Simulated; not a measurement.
## Telling isomers of BH6OPSi apart by their spectra

These gas-phase data were calculated for one isomer of BH6OPSi at PBE0-D3(BJ)/def2-SVP (harmonic, unscaled wavenumbers; equilibrium rotational constants with average atomic masses):

| Property | Result |
| --- | --- |
| rotational constants | 7.467, 2.745, 2.091 GHz |
| all wavenumbers above 1500 cm⁻¹ | 2642, 2531, 2417, 2393, 2260, 2248 |

Candidates:

(1) `BO[SiH2]P`, a singlet
(2) `[SiH3]OBP`, a singlet

Problem. Which candidate do the data belong to?

Solution. Candidate (1). 2 modes lie between 2000 and 2380 cm⁻¹, one for each Si–H bond, while (2) has 3.

The same quantities for all candidates:

```
     rotational constants (GHz)         wavenumbers above 1500 cm⁻¹  E above the lowest, PBE0-D3(BJ)/def2-SVP (kcal/mol)
(1)         7.467, 2.745, 2.091  2642, 2531, 2417, 2393, 2260, 2248                                                  0.0
(2)           10.1, 2.15, 1.832  2594, 2448, 2413, 2283, 2256, 2246                                                  0.4
```

Harmonic stretches to hydrogen usually lie a few per cent above observed fundamentals. Each candidate is one conformer. Programs: an electronic-structure code.

Cost: 4 timed runs behind this (inputs of 10 atoms) took 71 s to 2.3 min of wall time each, on 2 threads of AMD EPYC (Zen 3). Launch command: `dft run input.yaml --threads 2 --pin off --max-ram 4350MiB --events-out events.jsonl --progress --plain --runs-dir runs`. The hosts were shared with other jobs. The program was a development build.
